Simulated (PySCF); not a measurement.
CrO3, singlet, at a GFN2-xTB geometry (such geometries of metal compounds can be far from the true shape), atoms displaced at random by about 0.05 Å a coordinate.

The PySCF input:
```python
from pyscf import gto, scf, dft
from pyscf.geomopt import geometric_solver

mol = gto.M(
    atom='''
Cr    0.063431    0.024089    0.008240
O    -1.085135   -1.161584   -0.129015
O    -0.094636    1.220719   -0.927644
O     1.099004   -0.119047    1.048820
''',
    basis='sto-3g',
    charge=0,
    spin=0,
    verbose=3,
)

def method(m):
    mf = dft.RKS(m)
    mf.xc = 'pbe0'
    return mf

conv, mol_eq = geometric_solver.kernel(method(mol), maxsteps=100)
print('optimisation converged:', conv)
print(mol_eq.tostring(format='xyz'))
mf = method(mol_eq)
mf.kernel()
```

Q: What does this run give for the HOMO-LUMO gap, total energy at the end of the optimisation, HOMO energy, nuclear repulsion energy, Mulliken (on the basis functions themselves) charges in atom order?

A: 
```yaml
HOMO-LUMO gap: 3.74 eV
total_energy_at_the_end_of_the_optimisation: -1255.7723 Eh
HOMO energy: -4.64 eV
nuclear_repulsion_energy: 243.8828 Eh
Mulliken (on the basis functions themselves) charges in atom order: Cr1 0.98, O2 -0.33, O3 -0.33, O4 -0.33
```
